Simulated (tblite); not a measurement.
Method: GFN2-xTB as coded in tblite; computed harmonic values from a numerical Hessian at the method's own geometry, unscaled. Errors from tens to a few hundred cm⁻¹ against measured bands are possible. One conformer each. Thermal functions are those of the rigid rotor and harmonic oscillator, without mixing of conformers.

Question: Order these by their ideal-gas entropy at 298.15 K and 1 bar, highest first (cal/(mol K)).
A. `CC(C)CN(C)N`
B. `c1cc(cc2cnccc21)F`
C. `CCN(C)N(C)C`
D. `C1C(C1)C(c1cccc[o+]1)=C`
E. `CCCc1cccc(C#[O+])c1`
F. `c1cccc(c1F)[S-]`
G. `N#CC1=C[C@@H]2C=C[C@@]3(F)[C@@H]2[C@@H]13`

Answer: E (104.9), D (99.6), A (93.7), C (92.7), G (89.1), B (87.9), F (82.0).

| SMILES | atoms | mass (u) | symmetry number | modes under 300 cm⁻¹ | ZPE (kcal/mol) | S translation (cal/(mol K)) | S rotation | S vibration | S | Cp |
| --- | --- | --- | --- | --- | --- | --- | --- | --- | --- | --- |
| CCCc1cccc(C#[O+])c1 | 22 | 147.08 | 1 | 7 | 112.4 | 40.9 | 30.7 | 33.3 | 104.9 | 42.0 |
| C=C(c1cccc[o+]1)C1CC1 | 22 | 147.08 | 1 | 6 | 111.9 | 40.9 | 30.0 | 28.7 | 99.6 | 40.7 |
| CC(C)CN(C)N | 21 | 102.12 | 1 | 7 | 119.3 | 39.8 | 28.0 | 25.9 | 93.7 | 36.1 |
| CCN(C)N(C)C | 21 | 102.12 | 1 | 8 | 118.4 | 39.8 | 27.7 | 25.2 | 92.7 | 36.2 |
| N#CC1=C[C@@H]2C=C[C@@]3(F)[C@@H]2[C@@H]13 | 17 | 147.05 | 1 | 4 | 76.4 | 40.9 | 29.6 | 18.6 | 89.1 | 35.2 |
| Fc1ccc2ccncc2c1 | 17 | 147.05 | 1 | 4 | 77.1 | 40.9 | 29.7 | 17.3 | 87.9 | 34.3 |
| Fc1ccccc1[S-] | 12 | 127.00 | 1 | 3 | 49.6 | 40.5 | 28.6 | 13.0 | 82.0 | 27.0 |

Entropies and Cp are for 298.15 K and 1 bar.

Time and hardware: 5 of the runs behind this (GFN2-xTB harmonic vibrations; inputs of 12 to 22 atoms) took 0.25 to 0.82 s of wall time each (median 0.7 s), on one thread of various AMD EPYC and Arm Neoverse processors. The hosts were shared, so the times are rough.
